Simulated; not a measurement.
Reaction (cleavage of the Si–Si bond): `F[Si](F)(F)[SiH2]Cl` + `CN[SiH2]Cl` → `CN([SiH2]Cl)[SiH2]Cl` + `F[SiH](F)F`

Gas-phase electronic energies from the program, PBE0-D4/def2-TZVP geometries. CBS: MP2 limit from def2 TZ/QZ plus the TZ coupled-cluster correction, frozen cores. DFT in def2-TZVPP. One conformer a species, not always the lowest.

```json
{"level": "ωB97M-V", "ΔE (kcal/mol)": "-20.9"}
{"level": "PBE", "ΔE (kcal/mol)": "-13.8"}
{"level": "CCSD(T)/def2-TZVPP", "ΔE (kcal/mol)": "-21.8"}
{"level": "MP2/CBS(def2)", "ΔE (kcal/mol)": "-23.8"}
```

What does CCSD(T)/CBS give? (An estimate is asked.)

The program gave: -21.3 kcal/mol. The listed levels differ from it by 0.4, 7.5, -0.5, -2.5 kcal/mol.

Largest T1 diagnostic among the species: 0.012.

The D4 term adds −1.9 kcal/mol with B3LYP and −1.1 kcal/mol with PBE0; it sums over pairs of atoms, weighted by their polarisabilities, and B3LYP, whose exchange is more repulsive, gets the larger term. From PBE to PBE0 (25 % exact exchange), in def2-TZVPP and without D4, ΔE moves by −2.1 kcal/mol.

B3LYP here is the variant with VWN-RPA as its local correlation; programs differ in this.

CCSD(T)/CBS has its own doubt, a few kJ/mol and more with outer-core shells, so smaller differences from it don't rank the levels.

Wall times of runs on species here (5 to 13 atoms): PBE0-D4/def2-TZVPP single point (4 runs), 1.4 to 3.6 s each on 2 to 4 threads, plus one NVIDIA H100 GPU for one of the runs; PBE0-D4/def2-TZVP vibrational analysis (3 runs), 37 s to 2.5 min each on 2 to 4 threads. The processor was AMD EPYC 7R13 (where recorded). Some hosts and some GPUs were shared with other jobs. The program was a development build.
